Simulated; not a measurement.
Reactions of `C[SiH](Cl)Cl`.

Calculated with an electronic-structure code (gas phase, PBE0-D4/def2-TZVP geometries, no zero-point term in ΔE). CCSD(T)/CBS is the MP2 limit (def2-TZVPP, def2-QZVPP) plus CCSD(T) − MP2 in def2-TZVPP, frozen cores. This one scheme is used for every species, atoms too. DFT in def2-TZVPP. Open shells (•) are unrestricted, without spin–orbit coupling. Spin–orbit coupling would lower the free atoms: a little for Cl. def2 core potentials past Kr. For Ge, Sb outer-core shells are correlated without core-valence functions, so the limit isn't a true one: a few kJ/mol of doubt a bond, and 10 to 20 or more in all where bonds break to atoms. Scalar relativity is left out up to krypton. Each species was taken in one conformer, which may not be the lowest.

| reaction | CCSD(T)/CBS(def2) (kJ/mol) |
| --- | --- |
| `C[SiH](Cl)Cl` + Cl• → `[CH2][SiH](Cl)Cl`• + HCl | 10 |
| `C[SiH](Cl)Cl` → `[CH3]`• + `Cl[SiH]Cl`• | 409 |
| `C[SiH](Cl)Cl` + `[CH3][Sb]([NH2])[SH]` → `C[Si](S)(Cl)Cl` + `[CH3][SbH][NH2]` | ? |
| `C[SiH](Cl)Cl` + `[AlH2][NH][SiH2]Cl` → `C[SiH](Cl)[NH][AlH2]` + `Cl[SiH2]Cl` | 5 |
| `C[SiH](Cl)Cl` → `ClC[SiH2]Cl` | 182 |
| `C[SiH](Cl)Cl` + `[SiH3]C[CH2][GeH3]` → `Cl[SiH](Cl)C[CH2][GeH3]` + `C[SiH3]` | 1 |
| `C[SiH](Cl)Cl` + `C[SiH2][SiH](F)Cl` → `C[SiH2][SiH](C)Cl` + `F[SiH](Cl)Cl` | -1 |
| `C[SiH](Cl)Cl` + `FCS[SiH2]Cl` → `Cl[SiH2]S[SiH](Cl)Cl` + `CCF` | ? |
| `C[SiH](Cl)Cl` → `CCl` + `[SiH]Cl` | 375 |
| `C[SiH](Cl)Cl` + `CC(C)N` → `CNC(C)C` + `Cl[SiH2]Cl` | ? |

**Question.** Fill in the missing values. (Estimate.)

**Answer.** The calculation gave: `C[SiH](Cl)Cl` + `[CH3][Sb]([NH2])[SH]` → `C[Si](S)(Cl)Cl` + `[CH3][SbH][NH2]`: +7.1 kJ/mol; `C[SiH](Cl)Cl` + `FCS[SiH2]Cl` → `Cl[SiH2]S[SiH](Cl)Cl` + `CCF`: -69.7 kJ/mol; `C[SiH](Cl)Cl` + `CC(C)N` → `CNC(C)C` + `Cl[SiH2]Cl`: +90.0 kJ/mol.

Largest T1 diagnostic: 0.013, for `[SiH]Cl`.

Wall-clock times of runs on species here (2 to 16 atoms): PBE0-D4/def2-TZVPP single point (25 runs), 0.2 to 12 s each on 2 to 4 threads, plus one NVIDIA H100 GPU for 4 of the runs; PBE0-D4/def2-TZVP vibrational analysis (18 runs), 1.5 s to 4 min each on 2 to 4 threads, plus one NVIDIA H100 GPU for one of the runs. They ran on various AMD EPYC, Arm Neoverse and Intel Xeon processors (where recorded). Some hosts and some GPUs were shared, so the times are rough. The program was a development build.
